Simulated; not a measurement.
Reaction (formal exchange of groups at a C–C bond): `CC(F)(F)CF` + `O[SiH](O)O` → `O[Si](O)(O)CF` + `CC(F)F`

Calculated with an electronic-structure code (gas phase, PBE0-D4/def2-TZVP geometries, no zero-point term in ΔE). CBS: MP2 limit from def2 TZ/QZ plus the TZ coupled-cluster correction, frozen cores. DFT in def2-TZVPP. One conformer a species, not always the lowest.

`CC(F)(F)CF`:

Cartesian coordinates in Å:
```
C -1.073 -0.609 0.420
C 0.310 -0.031 0.461
F 0.380 0.907 1.446
F 1.217 -1.000 0.787
C 0.805 0.585 -0.833
F -0.085 1.533 -1.274
H -1.319 -1.011 1.403
H -1.122 -1.409 -0.320
H -1.789 0.169 0.156
H 0.902 -0.193 -1.594
H 1.773 1.058 -0.653
```

`O[SiH](O)O`:

```xyz
8

O    -0.251   -1.506    0.602
Si    0.311   -0.130   -0.067
O    -0.068    1.233    0.766
O    -0.377    0.068   -1.535
H    -1.193   -1.673    0.549
H     1.774   -0.316   -0.122
H     0.326    1.354    1.631
H    -0.522    0.970   -1.823
```

`O[Si](O)(O)CF`:

```xyz
11

O    -0.844   -1.084   -1.104
Si    0.254   -0.098   -0.398
O     0.447    1.209   -1.364
O     1.730   -0.756   -0.195
C    -0.343    0.283    1.346
F    -1.744    0.250    1.381
H    -1.580   -1.362   -0.554
H    -0.285    1.415   -1.948
H     2.357   -0.665   -0.914
H     0.027   -0.460    2.059
H    -0.019    1.269    1.692
```

`CC(F)F`:

Cartesian coordinates in Å:
```
C -0.539 0.529 -0.216
C 0.542 -0.428 0.181
F 0.495 -1.543 -0.597
F 0.364 -0.833 1.468
H -1.510 0.043 -0.112
H -0.399 0.836 -1.253
H -0.506 1.411 0.424
H 1.553 -0.016 0.104
```

```tsv
level	ΔE (kJ/mol)	difference from CCSD(T)/CBS
ωB97M-V	-4.5	-1.8
B2PLYP	-5.0	-2.3
r2SCAN	-4.0	-1.3
PBE0	-6.0	-3.3
MP2/def2-TZVPP	-1.1	1.6
SCS-MP2/def2-TZVPP	-0.6	2.1
CCSD/def2-TZVPP	-1.4	1.3
HF/def2-QZVPP	0.7	3.4
MP2/def2-QZVPP	-1.9	0.8
SCS-MP2/def2-QZVPP	-1.6	1.1
CCSD(T)/CBS	-2.7	0
```

Largest T1 diagnostic among the species: 0.012.

CCSD(T)/CBS has its own doubt, a few kJ/mol and more with outer-core shells, so smaller differences from it don't rank the levels.

Wall times of runs on species here (8 to 11 atoms): PBE0-D4/def2-TZVPP single point (4 runs), 2 to 3.4 s each; B97M-V/def2-TZVPP single point (3 runs), 5.5 to 8 s each; wB97M-V/def2-TZVPP single point (4 runs), 7.5 to 13 s each; PBE0-D4/def2-TZVP relaxation (4 runs), 15 to 55 s each; PBE0-D4/def2-TZVP vibrational analysis (3 runs), 87 s to 2 min each; CCSD(T)/def2-TZVPP single point (4 runs), 58 s to 5.7 min each. They ran on 2 to 4 threads of Arm Neoverse V1 or Arm Neoverse V2 (where recorded). Some hosts were shared with other jobs. The program was a development build.
